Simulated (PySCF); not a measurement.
**UHF on Po (polonium, neutral)**

Configuration: [Xe] 4f14 5d10 6s1 6p4 6d1, one real determinant (an excited configuration). Calculation: PySCF 2.14, in aug-cc-pwCVDZ-PP with ECP60MDF (6s5p4d1f, 48 functions); a scalar-relativistic core potential.

- Total energy: -236.068427 hartree
- One-electron energy: -408.5240 hartree
- Hartree (Coulomb) energy: 189.6002 hartree
- Exchange energy: -17.1447 hartree
- ⟨S²⟩: 6.0201
- ⟨L²⟩: 8.005
- Sum of ⟨r⟩: 36.06 bohr
- Sum of ⟨r²⟩: 79.16 bohr²
- Traceless quadrupole moment −½Σ⟨3z² − r²⟩ along its main axis: 1.44 e·bohr²

```
shell  electrons  mean orbital energy (eV)  spread (eV)  rms radius, mean of both spins (bohr)
 5s α          1                   -201.47            0                                  0.875
 5s β          1                   -200.50            0                                  0.875
 5p α          3                   -131.67        0.467                                  0.988
 5p β          3                   -131.03        0.031                                  0.988
 5d α          5                   -46.942        0.686                                   1.25
 5d β          5                   -46.029        0.230                                   1.25
 6s α          1                   -27.973            0                                   2.21
 6p α          3                   -12.901        1.354                                   2.88
 6p β          1                    -8.170            0                                   2.88
 6d α          1                    -1.210            0                                   4.25
```

⟨L²⟩ = 8.01 against 12 for a pure F term, so this real determinant mixes terms. Energies and moments cover only the electrons outside the core potential. Spin-orbit coupling is strong in this species (close to jj coupling), so the high-spin LS determinant is a model state, not a physical level. The outer electron is Rydberg-like, and this basis confines it to a smaller radius and binds it less than a complete one would.
